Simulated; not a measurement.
Computed with an electronic-structure code on PBE0-D4/def2-TZVP structures; ΔE is electronic, products minus reactants. CBS: MP2 limit from def2 TZ/QZ plus the TZ coupled-cluster correction, frozen cores. This one scheme is used for every species. Functionals use def2-TZVPP. B3LYP here is the variant with VWN-RPA as its local correlation; programs differ in this. Each species was taken in one conformer, which may not be the lowest.

Reaction (formal exchange of groups at a B–N bond): `C=C=NB(C)C` + `C#CC` → `C#CB(C)C` + `C=C=NC`

Task: Is it downhill or uphill in electronic energy at CCSD(T)/CBS, and by how much? (An estimate is asked.)

Result: the program gave: Uphill: ΔE = +103.9 kJ/mol.

Task: What do these levels give: PBE-D4, B3LYP-D4, ωB97X-V, ωB97M-V, B2PLYP, B3LYP, CCSD/def2-TZVPP, HF/def2-QZVPP, MP2/def2-QZVPP, SCS-MP2/def2-QZVPP, HF/CBS(def2), MP2/CBS(def2)? (Best estimate.)

Result: Computed: PBE-D4 110.2, B3LYP-D4 109.3, ωB97X-V 103.1, ωB97M-V 105.4, B2PLYP 107.5, B3LYP 109.6, CCSD/def2-TZVPP 103.0, HF/def2-QZVPP 101.7, MP2/def2-QZVPP 108.5, SCS-MP2/def2-QZVPP 103.7, HF/CBS(def2) 101.7, MP2/CBS(def2) 109.1 kJ/mol.

Largest T1 diagnostic among the species: 0.014.

Wall times of runs on species here (7 to 14 atoms): PBE-D4/def2-TZVPP single point (4 runs), 0.7 to 3.5 s each; CCSD(T)/def2-TZVPP single point (4 runs), 7 s to 19 min each. They ran on 2 to 4 threads of Arm Neoverse V1 or Arm Neoverse V2 (where recorded). Some hosts were shared, and the program was a development build.
